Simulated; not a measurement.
Values are calculated unless marked as measured or tabulated.
The palladium ion Pd2+, configuration [Ar] 3d10 4s2 4p5 4d9 (not the ground configuration). Code: a radial shooting solver on a logarithmic mesh with Libxc functionals. Model: scalar-relativistic Kohn-Sham, r2SCAN, spin-polarised, spherical densities, finite nucleus; open shells are filled with parallel spins first (spin-orbit coupling, left out, can overturn this in heavy ions); meta-GGA in the generalised Kohn-Sham scheme; Fermi nuclear charge, rms radius 4.5318 fm.

Unscreened Slater integrals over Kohn-Sham orbitals (hartree). They are taken over the spin-up orbitals.

| integral | value |
|---|---|
| F0(4d,4d) | 0.68022 |
| F2(4d,4d) | 0.34022 |
| F4(4d,4d) | 0.22268 |
| F0(4d,4p) | 0.76002 |
| F2(4d,4p) | 0.37614 |
| G1(4d,4p) | 0.47317 |
| G3(4d,4p) | 0.28954 |
| F0(4d,4s) | 0.78391 |
| G2(4d,4s) | 0.34817 |
| F0(4p,4p) | 0.87427 |
| F2(4p,4p) | 0.45996 |
| F0(4p,4s) | 0.91114 |
| G1(4p,4s) | 0.61982 |
| F0(4s,4s) | 0.95371 |

Derived for the open shells (J is the average intra-shell exchange parameter used in DFT+U). 4p: J = F2/5 = 0.09199 hartree. 4d: Racah B = F2/49 - 5 F4/441 = 0.004419 hartree, C = 35 F4/441 = 0.01767 hartree, C/B = 4.00, F4/F2 = 0.655, J = (F2 + F4)/14 = 0.04021 hartree.

Run time: the run behind this took 0.18 s of wall time on one thread (processor not recorded).
